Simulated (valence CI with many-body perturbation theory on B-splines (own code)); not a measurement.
Results of a calculation; reference values are marked as such.
**Sensitivity of CI+MBPT for No XCVII**

Level of theory: configuration interaction combined with many-body perturbation theory (CI+MBPT): four valence electrons over a frozen Dirac-Fock core [He], a basis of 6 s, 6 p, 5 d, 3 f, 1 g functions for each j, with the one-electron correlation potential Σ1, the two-electron term Σ2, the three-electron term Σ3, Breit, model QED; selected CI, second order for the rest, scaled by the run's own slope (own B-spline code, finite nucleus).

No measured spectrum was set against this ion. As an estimate, large intervals hold to a few tenths of a per cent, small ones and those within an open d or f shell to about a per cent.

The reference run has the lowest level (2s^2 2p1/2^2) J=0 and an ionisation energy of 40497.3 eV. Its largest variational space holds 7285 state functions.

Levels are named by their leading jj configuration (3d3/2^4 stands for four electrons in 3d with j = 3/2), which in mixed levels can hold well under half, so a name can repeat and another be missing. Letters in brackets count levels of one name in rising energy.

Reference levels: (2s^2 2p1/2 2p3/2) J=1 6740, (2s^2 2p1/2 2p3/2) J=2 6754, (2s 2p1/2^2 2p3/2) J=2 7263, (2s 2p1/2^2 2p3/2) J=1 7405, (2s^2 2p3/2^2) J=2 13572, (2s^2 2p3/2^2) J=0 13675, (2s 2p1/2 2p3/2^2) J=2 [a] 13974, (2s 2p1/2 2p3/2^2) J=3 14017, (2s 2p1/2 2p3/2^2) J=0 14142, (2s 2p1/2 2p3/2^2) J=1 [a] 14176, (2s 2p1/2 2p3/2^2) J=2 [b] 14177, (2s 2p1/2 2p3/2^2) J=1 [b] 14185 eV.

Problem. Rank these changes by the mean size of the shift of these levels, smallest first.
A. highest l in the core sums 6 → 4
B. averaging of valence orbitals over low configurations on → off
C. natural orbitals for correlation on → off; scale of Σ2 1 → 0.5

Solution. A (12 cm⁻¹), B (77 cm⁻¹), C (18000 cm⁻¹).

Cost: 3 timed runs behind this needed 5.9 to 6.7 s of wall time each, on one thread of Intel Xeon Platinum 8375C (Ice Lake). The hosts were shared with other jobs.
